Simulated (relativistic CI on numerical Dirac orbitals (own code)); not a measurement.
## Pu24+: q coefficients

Method of calculation: Dirac-Coulomb-Breit CI, orbitals from a KLI potential per configuration, derivatives by finite differences, unscaled Slater integrals, QED left out (own radial code, finite nucleus).

CI space (outside the closed core [Kr] 4d10 4f14 5s2): 5p⁶5d², 5p⁶5d5f, 5p⁵5d³, 5p⁶5f², 5p⁶5d6s, 5p⁶5d6p, 5p⁶5f6s. Double excitations out of closed p, d and f shells are left out; levels of such configurations are missing from the list, as are those of other unlisted configurations, and high levels can miss mixing partners.

With x = (α/α₀)² − 1 an excitation energy changes as ω = ω₀ + qx; K = 2q/ω₀ is the relative enhancement. Terms are leading LS components, so labels can repeat.

Lowest level 5p⁶5d² ³F2.

```
      Level  ω₀ (cm⁻¹)  q (cm⁻¹)
 5p⁶5d² ³P0      40118      3974
 5p⁶5d² ³F3      94759    101100
 5p⁶5d² ³P2     113910    100300
 5p⁶5d² ³P1     120256    101300
 5p⁶5d² ¹G4     121640    104200
 5p⁶5d² ³F4     206377    200000
 5p⁶5d² ³P2     219036    202800
 5p⁶5d² ¹S0     263132    199000
5p⁵5d³ ³D°2     839759     48990
5p⁵5d³ ⁵D°1     847109     55610
5p⁵5d³ ⁵D°0     856360     52110
5p⁵5d³ ³F°3     866856     49710
5p⁵5d³ ⁵F°3     915097    143000
5p⁵5d³ ⁵S°2     925246    148900
5p⁵5d³ ⁵G°4     928347    148800
5p⁵5d³ ³F°2     936572    149300
5p⁵5d³ ⁵D°1     941370    148500
5p⁵5d³ ³G°5     947183    150400
5p⁵5d³ ³G°3     947904    148400
5p⁵5d³ ³F°4     949289    147600
5p⁵5d³ ³P°0     950592    139500
5p⁵5d³ ³H°6     955033    144800
5p⁵5d³ ³G°4     967229    149000
```

At this charge energies of transitions that change n are usually good to better than 1 %, and those within a shell (Δn = 0) to a few per cent. Terms inside the open d or f shell come out too wide with unscaled integrals, by 10 to 20 % near the neutral atom and by less at high charge.

Question: Which transition from the lowest level has the largest |K|?

Answer: 5p⁶5d² ³F3 at 94759 cm⁻¹, K = 2.13.
